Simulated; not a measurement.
# Abstraction of Cl: GeH(CH3)Cl2 + SiH3(SiH2) → GeH(CH3)Cl + SiH2(SiH3)Cl

Species: GeH(CH3)Cl2, singlet; SiH3(SiH2), doublet; GeH(CH3)Cl, doublet; SiH2(SiH3)Cl, singlet. A radical takes Cl: the energy is the difference in strength between the Ge–Cl bond broken and the Si–Cl bond made.

Shapes, held fixed at every level: PBE0-D4/def2-TZVP. Programs: an electronic-structure code. The zero-point and thermal change to 298 K, harmonic and unscaled (PBE0-D4/def2-TZVP), is +1.5 kJ/mol.

(1) Estimate ΔH(298 K) of this reaction.

Results:

(1) The highest level, CCSD(T)/def2-TZVPP, gives ΔH(298 K) = -16.6 kJ/mol; the levels span -25.9 to -8.8. The column of differences is taken from that level and isn't an error. No measured value is set beside it here. Open shells run unrestricted unless RO is named. Relativity is left out for Ge unless named. Correlated rows may include outer-core shells of Ge, which these sets cover unevenly.

```json
{"level": "HF/def2-TZVPP", "kind": "Hartree–Fock", "ΔH(298 K) (kJ/mol)": "-22.0", "less CCSD(T)/def2-TZVPP": "-5.4"}
{"level": "PBE-D4/def2-TZVPP", "kind": "GGA", "ΔH(298 K) (kJ/mol)": "-24.5", "less CCSD(T)/def2-TZVPP": "-7.9"}
{"level": "wB97X-V/def2-TZVPP", "kind": "range-separated hybrid", "ΔH(298 K) (kJ/mol)": "-24.9", "less CCSD(T)/def2-TZVPP": "-8.3"}
{"level": "B2PLYP/def2-TZVPP", "kind": "double hybrid", "ΔH(298 K) (kJ/mol)": "-25.9", "less CCSD(T)/def2-TZVPP": "-9.3"}
{"level": "MP2/def2-TZVPP", "kind": "perturbation theory", "ΔH(298 K) (kJ/mol)": "-17.4", "less CCSD(T)/def2-TZVPP": "-0.8"}
{"level": "CCSD/def2-SVP", "kind": "coupled cluster or CI", "ΔH(298 K) (kJ/mol)": "-8.8", "less CCSD(T)/def2-TZVPP": "+7.8"}
{"level": "CCSD(T)/def2-TZVPP", "kind": "coupled cluster or CI", "ΔH(298 K) (kJ/mol)": "-16.6", "less CCSD(T)/def2-TZVPP": "0.0"}
```

Time and hardware: 24 timed runs behind this (inputs of 7 to 8 atoms) took 0.8 s to 2.4 min of wall time each (median 6.3 s), on 2 to 4 threads of AMD EPYC 9R45 (where recorded). Among them: CCSD(T)/def2-SVP single point (4 runs), 1.2 to 6 s each; PBE-D4/def2-TZVPP single point (4 runs), 0.8 to 3.9 s each; wB97X-V/def2-TZVPP single point (4 runs), 2.4 to 14 s each; CCSD(T)/def2-TZVPP single point (4 runs), 23 s to 2.4 min each; PBE0-D4/def2-TZVP vibrational analysis (4 runs), 40 to 85 s each. This isn't a like-for-like benchmark. Some hosts were shared, and the program was a development build.
